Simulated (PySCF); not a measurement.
Species: C₅H₁₄AsGa.
Numbering: `[AsH3+:1][GaH2-:2][CH:3]1[CH2:4][CH2:5][CH2:6][CH2:7]1` (hydrogens: H8, H9, H10 on As1; H11, H12 on Ga2; H13 on C3; H14, H15 on C4; H16, H17 on C5; H18, H19 on C6; H20, H21 on C7)

Cartesian coordinates in Å at the PBE0-D3(BJ)/def2-SVP level; atoms count from 1:
```xyz
21
C5H14AsGa angstrom
As     2.8433    0.5393   -0.1686
Ga     1.2220   -0.9628   -1.6777
C     -0.4523   -0.5890   -0.6652
C     -0.4964   -1.0315    0.7994
C     -1.7609   -0.3668    1.3713
C     -2.0190    0.8740    0.4835
C     -0.8951    0.8738   -0.5680
H      3.5877    1.7184   -0.7547
H      2.3038    1.2651    1.0443
H      4.0326   -0.0874    0.5247
H      1.9880   -2.3244   -1.4282
H      1.4807   -0.1997   -3.0388
H     -1.2455   -1.1414   -1.2084
H     -0.4877   -2.1249    0.9255
H      0.3934   -0.6500    1.3353
H     -1.6488   -0.1077    2.4356
H     -2.6114   -1.0637    1.3098
H     -2.9983    0.7917   -0.0130
H     -2.0429    1.8093    1.0641
H     -0.0571    1.4999   -0.2075
H     -1.2058    1.3006   -1.5339
```

Computed with PySCF at PBE0/pcSseg-1, non-relativistic, on one gas-phase PBE0-D3(BJ)/def2-SVP geometry that isn't relaxed in the solvent. The solvent is an IEF-PCM continuum (van der Waals radii × 1.2). Specific hydrogen bonds and non-electrostatic terms are outside this model. Spin–orbit coupling is left out although an atom past zinc is present.

Gas phase at PBE0/pcSseg-1: HOMO -7.02 eV, LUMO -0.23 eV, dipole 3.10 D.

Task: What does the continuum do to the energy, the frontier levels and the dipole at PBE0/pcSseg-1 in chloroform and water?

Result: 
```json
{"solvent": "chloroform", "ε": "4.711", "E(solvent) − E(gas) (kJ/mol)": "-15.67", "polarisation term (kJ/mol)": "-18.30", "distortion of the solute (kJ/mol)": "2.63", "HOMO (eV)": "-7.01", "LUMO (eV)": "0.06", "dipole (D)": "4.02"}
{"solvent": "water", "ε": "78.36", "E(solvent) − E(gas) (kJ/mol)": "-22.24", "polarisation term (kJ/mol)": "-27.81", "distortion of the solute (kJ/mol)": "5.57", "HOMO (eV)": "-7.03", "LUMO (eV)": "0.12", "dipole (D)": "4.48"}
```

The polarisation term is half the interaction of the solute with the surface charges that it induces; the rest is the cost of distorting the solute's density. The sum is the electrostatic part of solvation alone. From chloroform to water the lowering changes by a factor 1.42, Onsager's factor (ε − 1)/(2ε + 1) by 1.38 and ε itself by 16.6.

Task: Which radius a makes the point-dipole formula ΔE = −[(ε − 1)/(2ε + 1)]·μ²/a³ give the value in water, with the gas-phase dipole?

Result: μ = 1.218 au and |ΔE| = 0.00847 Eh give a = 2.33 Å; the farthest nucleus lies 4.07 Å from the centroid of the nuclei, so such a sphere wouldn't even hold the nuclei. The formula assumes a rigid point dipole at the centre of a sphere.

Task: Give the dipole vector in the frame of the coordinates (D, pointing from negative to positive charge), gas and water.

Result: Gas (1.50, 1.84, 1.99), solvent (2.01, 2.69, 2.97). Its length changes by +45 % and its direction by 2°.

Task: Which Mulliken charges (PBE0/pcSseg-1) respond most in chloroform (means over atoms taken as equivalent)?

Result: 
```json
{"atoms": "Ga2", "environment": "gallium bonded to As, C and 2 H", "gas (e)": "+0.552", "solvent (e)": "+0.610", "change": "+0.058"}
{"atoms": "H11/H12", "environment": "hydrogen on gallium", "gas (e)": "-0.118", "solvent (e)": "-0.172", "change": "-0.054"}
{"atoms": "H15/H20", "environment": "methylene hydrogen", "gas (e)": "+0.101", "solvent (e)": "+0.115", "change": "+0.014"}
{"atoms": "H8/H9/H10", "environment": "hydrogen on arsenic", "gas (e)": "+0.095", "solvent (e)": "+0.108", "change": "+0.013"}
{"atoms": "C4/C7", "environment": "ring CH2 carbon", "gas (e)": "-0.180", "solvent (e)": "-0.188", "change": "-0.008"}
{"atoms": "C5/C6", "environment": "ring CH2 carbon", "gas (e)": "-0.211", "solvent (e)": "-0.217", "change": "-0.006"}
```

Hardware: one thread, Intel Xeon at 2.50 GHz (x86_64) (shared host). Cost: 2.5 min of wall time, 1.4 GiB resident at most. This is the whole shielding run at PBE0/pcSseg-1 in water, SCF included.
